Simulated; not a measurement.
Cost and result for the atomization energy of C$_{3}$H$_{9}$FSi (`CC[SiH](C)F`) (14 atoms, 13 bonds).

```xyz
14

C     0.914   -1.271   -0.926
C     1.205   -0.225    0.148
Si   -0.082    1.116    0.287
C    -1.783    0.462    0.648
F    -0.142    1.896   -1.121
H     1.708   -2.019   -0.983
H    -0.020   -1.803   -0.727
H     0.824   -0.810   -1.913
H     2.170    0.259   -0.041
H     1.299   -0.699    1.133
H     0.323    2.117    1.311
H    -2.112   -0.235   -0.126
H    -1.795   -0.065    1.607
H    -2.509    1.276    0.702
```

The species carries charge 0 and has multiplicity 1. All single points use the PBE0-D4/def2-TZVP geometry. It is one conformer, not always the lowest. Program: an electronic-structure code. All runs use 4 threads of an AMD EPYC 9R45 on a shared host. Times are those of one run each, without the atoms' runs, and a repeat can differ threefold. Electronic energies, without spin–orbit coupling; frozen cores. CCSD(T)/CBS adds CCSD(T) − MP2 in def2-TZVPP to the MP2 limit, and its time is that of the two runs behind it. T1 = 0.010. B3LYP takes the VWN-RPA correlation (the form of Gaussian; ORCA's B3LYP/G).

CCSD(T)/CBS is a level of theory with its own doubt, some kJ/mol a heavy atom from the limit and from the frozen cores, so smaller differences don't rank the functionals.

```csv
level,functions,wall time,atomization (kcal/mol),difference from CCSD(T)/CBS,per bond
PBE-D4/def2-TZVPP (with forces),292,1.1 s,1297.5,10.1,0.8
PBE0-D4/def2-TZVPP,292,1.3 s,1285.4,-2.0,-0.2
CAM-B3LYP-D4/def2-TZVPP,292,1.6 s,1292.0,4.6,0.4
r2SCAN-D4/def2-TZVPP (with forces),292,1.9 s,1287.7,0.3,0.0
r2SCANh-D4/def2-TZVPP,292,1.9 s,1283.0,-4.4,-0.3
B3LYP-D4/def2-TZVPP (with forces),292,2.1 s,1285.1,-2.3,-0.2
B2PLYP/def2-TZVPP,292,2.4 s,1273.4,-14.0,-1.1
CCSD(T)/def2-SVP,119,2.4 s,1223.1,-64.3,-5.0
B97M-V/def2-TZVPP,292,3 s,1288.5,1.1,0.1
ωB97X-V/def2-TZVPP,292,3 s,1288.5,1.1,0.1
MP2/def2-QZVPP,568,10 s,1287.8,0.4,0.0
CCSD(T)/def2-TZVPP,292,75 s,1258.9,-28.5,-2.2
CCSD(T)/CBS(def2),–,85 s,1287.4,0.0,0.0
```

From BLYP to BHLYP (50 % exact exchange), in def2-TZVPP and without D4, the atomization energy moves by −9.3 kcal/mol: exact exchange takes away binding that semilocal exchange gives to molecules. In def2-TZVPP, CCSD(T) changes the Hartree–Fock value by +273.6 kcal/mol (the triples alone add +13.2 kcal/mol) and MP2 changes it by +285.5 kcal/mol; breaking electron pairs costs correlation energy, which Hartree–Fock lacks. At CCSD(T), def2-SVP lies −64.4 kcal/mol from the extrapolated value and def2-TZVPP −28.5 kcal/mol: correlation converges slowly with the basis, and small sets miss more of it in the bonded molecule than in its fragments.
